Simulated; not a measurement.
Values are calculated unless marked as measured or tabulated.
Species: Cl I. Configuration: [Ne] 3s2 3p5.

Code: a radial shooting solver on a logarithmic mesh with Libxc functionals. Model: scalar-relativistic Kohn-Sham, PW91, spin-polarised, spherical densities, finite nucleus; open shells are filled with parallel spins first; Fermi nuclear charge, rms radius 3.3654 fm.

Energy parts (Ry):
| part | energy |
|---|---|
| total | -923.23615 |
| kinetic | 927.35747 |
| electron-nucleus | -2201.27996 |
| Hartree | 407.21672 |
| exchange-correlation | -56.53038 |

Orbitals (lengths in bohr, moments of r in powers of bohr):
orbital,occ.,eigenvalue (Ry),<r^4>
1s up,1,-202.2949,0.0003202
1s down,1,-202.2831,0.0003202
2s up,1,-18.58231,0.09943
2s down,1,-18.57122,0.09923
2p up,3,-14.10541,0.09116
2p down,3,-14.09002,0.09092
3s up,1,-1.55664,12.70
3s down,1,-1.48609,13.07
3p up,3,-0.66483,32.05
3p down,2,-0.60091,35.29

The highest occupied level is 3p down at -8.176 eV. For comparison, the ionisation energy in NIST's Atomic Spectra Database is 12.968 eV (measured). In exact Kohn-Sham theory the highest level is minus the ionisation energy, but local and semilocal functionals leave it too shallow, through self-interaction and a potential that decays too fast; potentials with the right tail come closer.

Timing: the calculation behind this took 0.22 s of wall time on one thread (processor not recorded).
